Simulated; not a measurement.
Reactions of H$_{5}$MoN$_{3}$O, SMILES `[NH]=[Mo](=[NH])([NH2])[OH]`.

Gas-phase electronic energies from the program, PBE0-D4/def2-TZVP geometries. CCSD(T)/CBS is the MP2 limit (def2-TZVPP, def2-QZVPP) plus CCSD(T) − MP2 in def2-TZVPP, frozen cores. This one scheme is used for every species. def2 core potentials past Kr. For Mo outer-core shells are correlated without core-valence functions, which leaves a few kJ/mol of doubt a bond. Each species was taken in one conformer, which may not be the lowest.

```
                                                                   reaction  CCSD(T)/CBS(def2) (eV)
  `[NH]=[Mo](=[NH])([NH2])[OH]` + HCl → `[NH]=[Mo](=[NH])([NH2])[Cl]` + H₂O                   -0.63
 `[NH]=[Mo](=[NH])([NH2])[OH]` + NH₃ → `[NH]=[Mo](=[NH])([NH2])[NH2]` + H₂O                       ?
`[NH]=[Mo](=[NH])([NH2])[OH]` + CH₃OH → `C[O][Mo](=[NH])(=[NH])[NH2]` + H₂O                   -0.11
  `[NH]=[Mo](=[NH])([NH2])[OH]` + CH₄ → `[CH3][Mo](=[NH])(=[NH])[OH]` + NH₃                       ?
   `[NH]=[Mo](=[NH])([NH2])[OH]` + H₂O → `[NH]=[Mo](=[NH])([OH])[OH]` + NH₃                   -0.24
   `[NH]=[Mo](=[NH])([NH2])[OH]` + HCl → `[NH]=[Mo](=[NH])([OH])[Cl]` + NH₃                   -0.79
    `[NH]=[Mo](=[NH])([NH2])[OH]` + H–F → `[NH]=[Mo](=[NH])([OH])[F]` + NH₃                   -0.54
   `[NH]=[Mo](=[NH])([NH2])[OH]` + H–F → `[NH]=[Mo](=[NH])([NH2])[F]` + H₂O                   -0.37
```

(1) Fill in the missing values. (An estimate is asked.)

Largest T1 diagnostic: 0.022, for `[NH]=[Mo](=[NH])([OH])[OH]`.

Answers

(1) The calculation gave: `[NH]=[Mo](=[NH])([NH2])[OH]` + NH₃ → `[NH]=[Mo](=[NH])([NH2])[NH2]` + H₂O: +0.29 eV; `[NH]=[Mo](=[NH])([NH2])[OH]` + CH₄ → `[CH3][Mo](=[NH])(=[NH])[OH]` + NH₃: +0.69 eV.

Wall-clock times of runs on species here (2 to 13 atoms): PBE0-D4/def2-TZVPP single point (15 runs), 0.15 to 3.4 s each on 2 to 4 threads, plus one NVIDIA H100 GPU for one of the runs; PBE0-D4/def2-TZVP vibrational analysis (14 runs), 0.8 s to 2.4 min each on 2 to 4 threads. They ran on various AMD EPYC, Arm Neoverse and Intel Xeon processors (where recorded). Some hosts and some GPUs were shared, and the program was a development build.
